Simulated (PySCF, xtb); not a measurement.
C₃H₈OSi, SMILES OC1([SiH3])CC1.

GFN2-xTB (xtb) at its own geometry gives an orbital gap of 5.29 eV and a dipole moment of 1.56 D.

Coordinates come from a B3LYP-D3(BJ)/def2-SVP optimisation. This is a generated structure with no PubChem entry under its InChIKey; it may be hypothetical. One conformer was computed; it need not be the lowest.

What does r2SCAN/def2-TZVP (PySCF) give? (Estimate from the structure and the level; the computed values follow.)

gap 6.42 eV (levels -6.22 and 0.20 eV), dipole 1.26 D.
